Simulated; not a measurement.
All-electron atom: Sn6+ in [Ar] 3d10 4s1 4p6 4d8 4f1 (not the ground configuration). Method: Dirac Kohn-Sham, PBEsol, spin-unpolarised, spherical densities, point nucleus; open shells fill j = l - 1/2 first; computed with a radial shooting solver on a logarithmic mesh with Libxc functionals.

X-ray form factor f0, the Fourier transform of the density (f0(0) = 44):

sin(theta)/lambda (1/angstrom)  f0 (electrons)
0.05                                    43.635
0.1                                     42.585
0.15                                    40.974
0.2                                     38.963
0.25                                    36.720
0.3                                     34.392
0.4                                     29.919
0.5                                     26.115
0.6                                     23.132
0.8                                     19.103
1                                       16.368
1.25                                    13.461
1.5                                     10.895
2                                        7.372

The calculation behind this took 0.12 s of wall time on one thread (processor not recorded).
